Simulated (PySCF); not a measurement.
Geometry (Å), atoms numbered from 1 in this order:
```xyz
16

Al    0.238   -0.172    0.364
O     1.046   -1.611    0.688
C     2.124   -2.115    1.403
O    -0.955   -0.054   -0.817
C    -1.659   -0.793   -1.758
S     0.655    1.679    1.415
Si   -0.591    2.959    0.205
H     1.785   -2.831    2.171
H     2.815   -2.654    0.731
H     2.705   -1.326    1.916
H    -1.310   -1.840   -1.825
H    -2.735   -0.812   -1.511
H    -1.558   -0.339   -2.759
H    -0.215    2.900   -1.236
H    -0.343    4.339    0.716
H    -2.038    2.636    0.364
```

Theory: PBE0-D3(BJ)/def2-SVP geometry, GIAO B3LYP/pcSseg-1 (pcSseg-2 on Al) shieldings, in PySCF 2.14.0 with density-fitted response routines (no solvent model, non-relativistic Hamiltonian, fast rotation and ring inversion assumed for equivalent nuclei, one conformer).

References, each an isolated molecule treated in the same way: ¹³C (σ = 179.24 ppm), ¹H (σ = 31.38 ppm), ²⁹Si (σ = 337.86 ppm) vs TMS; ²⁷Al (σ = 571.15 ppm) vs [Al(H2O)6]3+; ¹⁷O (σ = 334.04 ppm) vs H2O; ³³S (σ = 485.41 ppm) vs CS2.

```tsv
atoms	nucleus	count	δ (ppm)
C3/C5	¹³C	2	?
H8/H9/H10/H11/H12/H13	¹H	6	3.89
O2/O4	¹⁷O	2	26.2
Si7	²⁹Si	1	-51.4
S6	³³S	1	-369
Al1	²⁷Al	1	124.5
H14/H15/H16	¹H	3	?
```

Q: Estimate the values marked ?.

A: 
- C3/C5: 54.3 ppm, carbon bonded to O, 3 H
- H14/H15/H16: 4.45 ppm, hydrogen on a silicon bonded to S

Shifts are as computed, not scaled to solution data. Of 1211 compounds with measured shifts, 218 miss one by over three times the rms of a fit or turn the order of signals round; such compounds aren't used in these exercises. Experimental scales use liquid or dissolved standards, which lie at an offset from isolated H2O (liquid H2O: subtract about 36 ppm).

Timing: the B3LYP/pcSseg-1 Al:pcSseg-2 NMR shielding run behind this (16 atoms in its input) took 26 s of wall time on one thread of Arm Neoverse V1, with a peak memory of 1.1 GiB. The host was shared with other jobs.
